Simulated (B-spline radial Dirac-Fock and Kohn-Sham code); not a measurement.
## K emission of Bh

System: the Bh atom, 1s2 2s2 2p6 3s2 3p6 3d10 4s2 4p6 4d10 4f14 5s2 5p6 5d10 5f14 6s2 6p6 6d5 7s2 (predicted ground configuration).

Input of the calculation (task.json; shells as n, l, electrons):

```json
{"items": [{
  "Z": 107,
  "q": 0,
  "cfg": [[1, 0, 2], [2, 0, 2], [2, 1, 6], [3, 0, 2], [3, 1, 6], [3, 2, 10], [4, 0, 2], [4, 1, 6], [4, 2, 10], [4, 3, 14], [5, 0, 2], [5, 1, 6], [5, 2, 10], [5, 3, 14], [6, 0, 2], [6, 1, 6], [6, 2, 5], [7, 0, 2]],
  "A": 270,
  "rrms": 5.9733,
  "do": ["binding", "quiet", "decay"],
  "holes": ["K", "L1", "L2", "L3", "M1", "M2", "M3", "M4", "M5", "N1", "N2", "N3", "N4", "N5", "N6", "N7"]
}]}
```

Run with: `python xray_run.py task.json out`

Level of theory: one-electron (LDA, Dirac) transition rates at Dirac-Fock energies; an atomic code on a B-spline grid.

| line | multipole | energy (eV) | width (meV) | share (%) |
| --- | --- | --- | --- | --- |
| K-L1 | M1 | 135058.1 | 627 | 0.381 |
| Kα2 (K-L2) | E1 | 136103.4 | 51100 | 31.1 |
| Kα1 (K-L3) | E1 | 144385.9 | 75000 | 45.6 |
| K-M1 | M1 | 159828.1 | 203 | 0.123 |
| Kβ3 (K-M2) | E1 | 160312.1 | 8690 | 5.28 |
| Kβ1 (K-M3) | E1 | 162307.6 | 18000 | 10.9 |
| Kβ5'' (K-M4) | E2 | 163042.6 | 427 | 0.260 |
| Kβ5' (K-M5) | E2 | 163399.5 | 438 | 0.266 |
| K-N1 | M1 | 166298.5 | 62.5 | 0.0380 |
| Kβ2'' (K-N2) | E1 | 166528.5 | 2250 | 1.36 |
| Kβ2' (K-N3) | E1 | 167090.5 | 5020 | 3.05 |
| K-N4 | E2 | 167446.2 | 140 | 0.0850 |
| K-N5 | E2 | 167541.4 | 145 | 0.0880 |
| K-O2 | E1 | 168304.7 | 618 | 0.375 |
| K-O3 | E1 | 168456.5 | 1380 | 0.838 |
| K-O4 | E2 | 168604.1 | 35.6 | 0.0216 |
| K-O5 | E2 | 168626.5 | 36.4 | 0.0221 |
| K-P2 | E1 | 168769.1 | 122 | 0.0740 |
| K-P3 | E1 | 168797.6 | 238 | 0.144 |

The listed lines hold 100.0 % of the radiative rate. The radiative width is 165 eV in the length form and 169 eV in the velocity form; the two differ because the transition energies are not eigenvalue differences of the potential that gave the orbitals. Kα2/Kα1 is 0.682 and Kβ/Kα is 0.300.
